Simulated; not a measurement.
Born–Oppenheimer molecular dynamics of F3H5OSi2 (11 atoms, charge 0, multiplicity 1). It starts at the highest image of a converged band. Of that band: Neighbouring images differ by up to 1.8 eV, so the band resolves the path poorly. A vibrational analysis at the climbing image gives one clearly imaginary mode, 1332i cm⁻¹: a first-order saddle point.

These are results of an electronic-structure code, RKS B3LYP-D4/def2-SVP, not measurements.

```yaml
ensemble: NVE (velocity Verlet)
time_step: 0.5 fs
steps_asked: 200
starting_velocities_drawn_for: 300 K
seed: 10920
```

First frame:

```xyz
11
Properties=species:S:1:pos:R:3
Si -0.179 0.130 -0.073
H -0.179 0.696 1.512
F 1.155 -0.722 0.234
F 0.009 1.637 -0.613
F -0.602 -0.587 -1.485
O -1.746 -0.347 0.656
Si -3.144 -1.203 0.104
H -2.729 -2.575 -0.270
H -4.064 -1.212 1.268
H -3.720 -0.460 -1.040
H -1.195 0.210 1.496
```

Task: How far do the bonds stretch over the last three quarters of this one trajectory? (Pairs bonded in most of those frames.)

Result: 
| bond | mean (Å) | spread (Å) | shortest | longest |
| --- | --- | --- | --- | --- |
| Si1–H2 | 1.471 | 0.033 | 1.42 | 1.53 |
| Si1–F3 | 1.617 | 0.022 | 1.58 | 1.65 |
| Si1–F4 | 1.618 | 0.022 | 1.57 | 1.65 |
| Si1–F5 | 1.624 | 0.040 | 1.57 | 1.70 |
| O6–Si7 | 1.704 | 0.028 | 1.65 | 1.75 |
| O6–H11 | 0.970 | 0.013 | 0.94 | 0.99 |
| Si7–H8 | 1.492 | 0.007 | 1.48 | 1.50 |
| Si7–H9 | 1.498 | 0.032 | 1.45 | 1.55 |
| Si7–H10 | 1.480 | 0.020 | 1.44 | 1.51 |

Pairs bonded in part of these frames only: Si1–O6 18 %.

Mean temperature of the second half: 968 K. The conserved energy stayed within 0.054 meV per atom of its start (net change 0.0027 meV per atom), so the integration is sound. The kinetic energy rose, since the run started high on the potential surface and went downhill. It ends in pieces (F3HSi + H4OSi), so much of that is their flight and rotation, not heat. A run of 0.1 ps of so small a system gives no equilibrium averages. The orbitals stay closed-shell, which can raise the energy where a bond breaks towards radicals; this wasn't checked here.

The run took 5.4 min on 4 threads of Arm Neoverse V1 (shared host), peak memory 0.28 GiB.
